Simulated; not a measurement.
An input meant for MnCl tetrapyrazinoporphyrazine (C₂₄H₈ClMnN₁₆) (charge 0, quintet).

```yaml
crystal:
  periodic: [false, false, false]
  atoms:
    - {symbol: C, position_ang: [0.684149, 6.289969, -0.162540]}
    - {symbol: C, position_ang: [-0.763881, 6.485308, 0.127120]}
    - {symbol: N, position_ang: [-1.601722, 5.255752, -0.066099]}
    - {symbol: C, position_ang: [-0.831708, 4.163866, -0.044352]}
    - {symbol: C, position_ang: [0.682588, 4.264526, 0.129530]}
    - {symbol: N, position_ang: [1.382314, 5.293925, 0.019991]}
    - {symbol: C, position_ang: [1.213523, 2.728932, 0.021847]}
    - {symbol: N, position_ang: [2.492754, 2.414585, 0.198903]}
    - {symbol: C, position_ang: [2.766491, 1.185591, -0.087685]}
    - {symbol: N, position_ang: [1.961384, -0.044117, 0.026996]}
    - {symbol: C, position_ang: [2.759064, -1.231302, -0.008817]}
    - {symbol: N, position_ang: [2.339757, -2.486815, -0.244445]}
    - {symbol: C, position_ang: [1.239117, -2.678194, -0.186488]}
    - {symbol: N, position_ang: [0.211562, -1.908773, -0.020602]}
    - {symbol: C, position_ang: [-1.250724, -2.617140, -0.097161]}
    - {symbol: N, position_ang: [-2.419015, -2.569036, -0.078130]}
    - {symbol: C, position_ang: [-2.571035, -1.086895, 0.048100]}
    - {symbol: N, position_ang: [-2.059893, 0.047294, 0.027998]}
    - {symbol: C, position_ang: [-2.751267, 1.074392, -0.004410]}
    - {symbol: N, position_ang: [-2.393622, 2.408172, 0.000697]}
    - {symbol: C, position_ang: [-1.261581, 2.635293, -0.030970]}
    - {symbol: N, position_ang: [-0.081025, 2.100645, 0.000200]}
    - {symbol: C, position_ang: [-4.279370, 0.811091, 0.111448]}
    - {symbol: N, position_ang: [-5.261540, 1.431789, -0.303194]}
    - {symbol: C, position_ang: [-6.462637, 0.729502, 0.067383]}
    - {symbol: C, position_ang: [-6.345877, -0.711244, -0.074385]}
    - {symbol: N, position_ang: [-5.310786, -1.425175, -0.129014]}
    - {symbol: C, position_ang: [-4.190621, -0.675849, -0.056351]}
    - {symbol: C, position_ang: [-0.683284, -4.201586, -0.043675]}
    - {symbol: N, position_ang: [-1.446671, -5.340112, -0.112990]}
    - {symbol: C, position_ang: [-0.607929, -6.543030, -0.184830]}
    - {symbol: C, position_ang: [0.887666, -6.428764, 0.059462]}
    - {symbol: N, position_ang: [1.527674, -5.316668, -0.066807]}
    - {symbol: C, position_ang: [0.676029, -4.240194, -0.026205]}
    - {symbol: C, position_ang: [4.222817, -0.724754, -0.046378]}
    - {symbol: N, position_ang: [5.245691, -1.382837, -0.184187]}
    - {symbol: C, position_ang: [6.531107, -0.638331, 0.066876]}
    - {symbol: C, position_ang: [6.312565, 0.781651, -0.215964]}
    - {symbol: N, position_ang: [5.443369, 1.503690, 0.033996]}
    - {symbol: C, position_ang: [4.133487, 0.788972, -0.044341]}
    - {symbol: H, position_ang: [1.348830, 7.391537, -0.052817]}
    - {symbol: H, position_ang: [-1.256907, 7.312663, -0.125164]}
    - {symbol: H, position_ang: [-7.384537, 1.216255, -0.154699]}
    - {symbol: H, position_ang: [-7.404105, -1.156070, 0.060931]}
    - {symbol: H, position_ang: [-1.184155, -7.272061, -0.183333]}
    - {symbol: H, position_ang: [1.302893, -7.337450, -0.225227]}
    - {symbol: H, position_ang: [7.391499, -1.223549, -0.244507]}
    - {symbol: H, position_ang: [7.275372, 1.110184, -0.106036]}
    - {symbol: Mn, position_ang: [-0.188704, 0.023758, 0.176323]}
    - {symbol: Cl, position_ang: [-0.064998, 0.063995, 2.348284]}
basis:
  gaussian: {orbitals: STO-3G}
magnetization: {spin_polarized: true, initial_magnetization: 4}
hamiltonian: {xc: {name: B3LYP}, dispersion: d3bjatm}
scf: {omitted_lower_state_checks: [starts]}
relax: {f_tol: 0.0001, max_steps: 1}
output: {forces: true}
```

```sh
$ dft run in.yaml --threads 2 --pin off --events-out ev --progress --plain --max-ram 22528MiB --backend cuda --devices 0, --max-vram 18GiB
```

**Question.** Predict how the program answers.

**Answer.** The SCF steps converged, but the relaxation ran out of steps. The relaxation is allowed too few steps for its threshold.
```
Functional definition: B3LYP
3799 factors; integrals over basis functions are off by at most 9.8e-5 eV
mean field evaluation 1: about -91374.7680 eV, gradient 1.3e2 eV
mean field evaluation 2: about -88847.3018 eV, gradient 4.4e2 eV
mean field evaluation 4: about -91057.2372 eV, gradient 2.0e2 eV
mean field evaluation 8: about -91577.6770 eV, gradient 8.9e0 eV
mean field evaluation 16: about -91582.4431 eV, gradient 2.1e-1 eV
mean field -91582.44392343 eV, -3365.5927373760 hartree, gradient 5.1e-6 eV, S^2 6.427965; 0 other end points of the search recorded, 0 dependent functions left out
reference -91582.44444484 eV, -3365.5927565374 hartree; 155, 151 occupied and 80, 84 virtual orbitals, 3799 factors
relax step   1: F+E_penalty+E_count = -91586.75900272 eV  Δ(F+E_penalty+E_count) = +0.000e0 eV  max|allowed force component| = 2.526e1 eV/Å  Δτ_max = 0.0000 Å  (133 SCF iters, accepted)
Error: geometry relaxation did not converge after 1 steps: max|allowed force component| = 2.53e1 eV/Å (threshold 1.0e-4). Raise `relax.max_steps` over both its present limit and 1, loosen `relax.f_tol`, or start from a geometry closer to equilibrium. Where this run's directory can be resumed (`checkpoint.write`), a resume goes on for up to `relax.max_steps` more
```

Time and hardware: the run behind this (50 atoms in its input) lasted 22 s of wall time on one NVIDIA H100 GPU, with 2 threads of AMD EPYC 7R13. The host and GPU were shared, so the time is rough. The program was a development build.
